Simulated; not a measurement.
`BSC(=C)CF` + H–F → `C=C(F)CF` + `BS` at 400 K and 1 bar (substitution at a C–S bond).

Computed with an electronic-structure code on PBE0-D4/def2-TZVP structures; ΔE is electronic, products minus reactants. CCSD(T)/CBS adds triple-zeta CCSD(T) − MP2 to the extrapolated MP2 energy (def2 sets, frozen cores). This one scheme is used for every species. Each species was taken in one conformer, which may not be the lowest.

```
    species  CCSD(T)/CBS energy (Eh)  H − E (kJ/mol)  S (J/(mol·K))
`BSC(=C)CF`               -640.09200           261.5          370.2
        H–F               -100.39570            36.5          182.2
 `C=C(F)CF`               -316.10894           196.7          329.2
       `BS`               -424.38198            95.9          260.4
```

H − E and S are ideal-gas, rigid-rotor, harmonic terms from PBE0-D4/def2-TZVP, for one conformer and one mirror image of each species. 1 Eh = 2625.50 kJ/mol, R = 8.31446 J/(mol·K).

Task: By hand: ΔE, ΔH, ΔS and ΔG.

Result: ΔE = (-316.10894) + (-424.38198) − (-640.09200) − (-100.39570) = -0.00322 Eh = -8.5 kJ/mol. Δ(H − E) = 196.7 + 95.9 − 261.5 − 36.5 = -5.4, so ΔH = -13.9 kJ/mol. ΔS = 329.2 + 260.4 − 370.2 − 182.2 = 37.2 J/(mol·K). ΔG = -13.9 − 400 × (37.2)/1000 = -28.8 kJ/mol.

Task: By hand: the equilibrium constant, and the temperature at which ΔG would vanish if ΔH and ΔS stayed fixed.

Result: log₁₀ K = −ΔG/(RT ln 10) = 3.8. ΔH and −TΔS have one sign here, so there is no such temperature.

TΔS isn't small against ΔH here. A doubt of 5 kJ/mol in ΔE shifts log₁₀ K by 0.7 here. Other conformers and mirror images would add mixing entropy, several J/(mol·K) or more a flexible species. These are equilibria of isolated gas molecules and say nothing of rates. Largest T1 diagnostic: 0.015 (customary marks: 0.02 for closed shells, 0.045 for open ones).

Wall-clock times of runs on species here (2 to 12 atoms): PBE0-D4/def2-TZVP relaxation (4 runs), 0.76 to 28 s each; PBE0-D4/def2-TZVP vibrational analysis (4 runs), 1.2 s to 2.2 min each. They ran on 2 to 4 threads of AMD EPYC 7R13 or Intel Xeon 6975P-C (where recorded). Some hosts were shared with other jobs. The program was a development build.
